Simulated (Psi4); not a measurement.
HF$_{2}$O, charge +1, singlet, at a GFN2-xTB geometry, with bond 1-2 at 1.5 times its length; HF/6-31G run with Psi4.

Input for Psi4:
```
memory 2 GB

molecule mol {
1 1
F    -0.111127    1.635077   -0.689789
O     0.159189    0.002840    0.494662
F    -0.050006   -1.095741   -0.273088
H    -0.634258    0.019968    1.155242
}

set {
  basis 6-31g
  reference rhf
  stability_analysis check
  scf_type pk
}

energy('scf')
print_variables()
```

Output, abridged:

```
   => Loading Basis Set <=

    Name: 6-31G
    Role: ORBITAL
    Keyword: BASIS

         ---------------------------------------------------------
                                   SCF
               by Justin Turney, Rob Parrish, Andy Simmonett
                          and Daniel G. A. Smith
                              RHF Reference
         ---------------------------------------------------------

  ==> Geometry <==

    Molecular point group: c1
    Full point group: C1

    Geometry (in Angstrom), charge = 1, multiplicity = 1:

       Center              X                  Y                   Z               Mass
    ------------   -----------------  -----------------  -----------------  -----------------
         F           -0.090139984521     1.447583223593    -0.522210031539    18.998403162730
         O            0.180176015479    -0.184653776407     0.662240968461    15.994914619570
         F           -0.029018984521    -1.283234776407    -0.105509031539    18.998403162730
         H           -0.613270984521    -0.167525776407     1.322820968461     1.007825032230

  Running in c1 symmetry.

  Rotational constants: A =      1.41259  B =      0.22260  C =      0.19567 [cm^-1]
  Rotational constants: A =  42348.52764  B =   6673.24192  C =   5866.17312 [MHz]
  Nuclear repulsion =   70.825806443608684

  Charge       = 1
  Multiplicity = 1
  Electrons    = 26
  Nalpha       = 13
  Nbeta        = 13

  ==> Algorithm <==

  SCF Algorithm Type is PK.
  DIIS enabled.
  MOM disabled.
  Fractional occupation disabled.
  Guess Type is SAD.
  Energy threshold   = 1.00e-06
  Density threshold  = 1.00e-06
  Integral threshold = 1.00e-12

  ==> Primary Basis <==

  Basis Set: 6-31G
    Blend: 6-31G
    Number of shells: 17
    Number of basis functions: 29
    Number of Cartesian functions: 29
    Spherical Harmonics?: false
    Max angular momentum: 1

  ==> Integral Setup <==

  Using in-core PK algorithm.
   Calculation information:
      Number of atoms:                   4
      Number of AO shells:              17
      Number of primitives:             46
      Number of atomic orbitals:        29
      Number of basis functions:        29

      Integral cutoff                 1.00e-12
      Number of threads:                 1

  Performing in-core PK
  Using 189660 doubles for integral storage.
  We computed 10772 shell quartets total.
  Whereas there are 11781 unique shell quartets.

  ==> DiskJK: Disk-Based J/K Matrices <==

    J tasked:                  Yes
    K tasked:                  Yes
    wK tasked:                  No
    Schwarz Cutoff:          1E-12

  Minimum eigenvalue in the overlap matrix is 4.6099662755E-02.
  Reciprocal condition number of the overlap matrix is 1.4710435206E-02.
    Using symmetric orthogonalization.

  ==> Pre-Iterations <==

  SCF Guess: Superposition of Atomic Densities via on-the-fly atomic UHF (no occupation information).

   -------------------------
    Irrep   Nso     Nmo
   -------------------------
     A         29      29
   -------------------------
    Total      29      29
   -------------------------

  ==> Iterations <==

                        Total Energy        Delta E     RMS |[F,P]|

   @RHF iter SAD:  -272.91558364599979   -2.72916e+02   0.00000e+00
   @RHF iter   1:  -272.93737542836971   -2.17918e-02   2.82676e-02 DIIS/ADIIS
   @RHF iter   2:  -269.32635631035436    3.61102e+00   8.84313e-02 DIIS/ADIIS
   @RHF iter   3:  -273.25997667941095   -3.93362e+00   2.45747e-02 DIIS/ADIIS
   @RHF iter   4:  -273.42325189129315   -1.63275e-01   7.24087e-03 DIIS/ADIIS
   @RHF iter   5:  -273.42807893129350   -4.82704e-03   6.84938e-03 DIIS/ADIIS
   @RHF iter   6:  -273.44322559640642   -1.51467e-02   9.16926e-04 DIIS/ADIIS
   @RHF iter   7:  -273.44397500091787   -7.49405e-04   3.37094e-04 DIIS/ADIIS
   @RHF iter   8:  -273.44429475242436   -3.19752e-04   1.48935e-04 DIIS/ADIIS
   @RHF iter   9:  -273.44436575775336   -7.10053e-05   8.75545e-05 DIIS
   @RHF iter  10:  -273.44438754365927   -2.17859e-05   6.71631e-05 DIIS
   @RHF iter  11:  -273.44440689607336   -1.93524e-05   5.16831e-05 DIIS
   @RHF iter  12:  -273.44442417977029   -1.72837e-05   3.28732e-05 DIIS
   @RHF iter  13:  -273.44443751683434   -1.33371e-05   1.65228e-05 DIIS
   @RHF iter  14:  -273.44443893259142   -1.41576e-06   4.27663e-06 DIIS
   @RHF iter  15:  -273.44443897660068   -4.40093e-08   1.01115e-06 DIIS
   @RHF iter  16:  -273.44443897877676   -2.17608e-09   5.49331e-07 DIIS
  Energy and wave function converged.

	Presorting SO-basis two-electron integrals.
	Sorting File: SO Ints (nn|nn) nbuckets = 1
	Constructing frozen core operators
	Starting first half-transformation.
	Sorting half-transformed integrals.
	First half integral transformation complete.
	Starting second half-transformation.
	Two-electron integral transformation complete.
	Starting first half-transformation.
	Sorting half-transformed integrals.
	First half integral transformation complete.
	Starting second half-transformation.
	Two-electron integral transformation complete.
    Lowest singlet (RHF->RHF) stability eigenvalues:
       A 0.049344         A 0.051329         A 0.152333         A 0.256862
       A 0.270370

    Lowest triplet (RHF->UHF) stability eigenvalues:
       A -0.321166        A -0.098724        A -0.097297        A 0.039858
       A 0.092369

  ==> Post-Iterations <==

    Orbital Energies [Eh]
    ---------------------

    Doubly Occupied:

       1A    -26.861995     2A    -26.721965     3A    -21.135502
       4A     -2.048752     5A     -1.961140     6A     -1.662889
       7A     -1.145522     8A     -1.107414     9A     -1.102779
      10A     -1.073792    11A     -1.048885    12A     -0.949466
      13A     -0.868714

    Virtual:

      14A     -0.462697    15A     -0.138383    16A     -0.082958
      17A      0.664201    18A      0.771085    19A      0.810743
      20A      0.842368    21A      1.082006    22A      1.107483
      23A      1.134311    24A      1.193184    25A      1.228116
      26A      1.291081    27A      1.351290    28A      1.644063
      29A      1.973935

    Final Occupation by Irrep:
              A
    DOCC [    13 ]
    NA   [    13 ]
    NB   [    13 ]

  @RHF Final Energy:  -273.44443897877676

   => Energetics <=

    Nuclear Repulsion Energy =             70.8258064436086840
    One-Electron Energy =                -513.1628731594337296
    Two-Electron Energy =                 168.8926277370482580
    Total Energy =                       -273.4444389787767591

Computation Completed

Properties will be evaluated at   0.000000,   0.000000,   0.000000 [a0]

Properties computed using the SCF density matrix

 Multipole Moments:

 ------------------------------------------------------------------------------------
     Multipole            Electronic (a.u.)      Nuclear  (a.u.)        Total (a.u.)
 ------------------------------------------------------------------------------------

 L = 1.  Multiply by 2.5417464519 to convert [e a0] to [Debye]
 Dipole X            :         -0.3620540           -0.4616480           -0.8237020
 Dipole Y            :          0.9470083           -0.3129764            0.6340320
 Dipole Z            :         -0.9758819            1.8354478            0.8595659
 Magnitude           :                                                    1.3488273

 ------------------------------------------------------------------------------------

  Variable Map:
  ----------------------------------------------------------------------------
  "CURRENT ENERGY"           =>    -273.444438978777
  "CURRENT REFERENCE ENERGY" =>    -273.444438978777
  "DD SOLVATION ENERGY"      =>       0.000000000000
  "HF KINETIC ENERGY"        =>     272.953627391557
  "HF POTENTIAL ENERGY"      =>    -546.398066370333
  "HF TOTAL ENERGY"          =>    -273.444438978777
  "HF VIRIAL RATIO"          =>       2.001798150081
  "NUCLEAR REPULSION ENERGY" =>      70.825806443609
  "ONE-ELECTRON ENERGY"      =>    -513.162873159434
  "PCM POLARIZATION ENERGY"  =>       0.000000000000
  "PE ENERGY"                =>       0.000000000000
  "SCF ITERATION ENERGY"     =>    -273.444438978777
  "SCF ITERATIONS"           =>      16.000000000000
  "SCF TOTAL ENERGY"         =>    -273.444438978777
  "TWO-ELECTRON ENERGY"      =>     168.892627737048

  Array Variable Map:
  ----------------------------------------------------------------------------
  "CURRENT DIPOLE"           =>      -0.823702012144 ... 0.859565913509 1 by 3
  "SCF DIPOLE"               =>      -0.823702012144 ... 0.859565913509 1 by 3
  "SCF TOTAL ENERGIES"       =>    -272.915583646000 ... -273.444438978777 1 by 17
```
